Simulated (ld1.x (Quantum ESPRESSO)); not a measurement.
# Cu: RRKJ pseudisation with revPBE, non-relativistic reference atom.

```
Element                 : Cu (Z = 29)
Generator               : ld1.x (Quantum ESPRESSO) 7.5
Type                    : norm-conserving RRKJ (Kleinman–Bylander form)
Functional              : revPBE
Relativity              : non-relativistic
Frozen core             : [Ar]
Valence charge          : 11
Reference configuration : 3d10 4s0.5 4p0.5
Partial waves           : 4s (bound): rc 1.70 bohr; 4p (bound): rc 3.55 bohr; 3d (bound): rc 0.95 bohr
Local potential         : all-electron potential smoothed inside 0.75 bohr (lloc = -2)
Core correction         : Bessel-smoothed model core inside 0.70 bohr
rho0                    : 0.005
```

(1) Is a potential produced?

Results:

(1) No. ld1.x (Quantum ESPRESSO) 7.5 stopped with "compute_chi: n is too large": the Bessel-function wave could not be built (negative determinant in compute_phi), and the routine for χ then failed on it.

The run behind this lasted 0.07 s of wall time on one thread (processor not recorded).
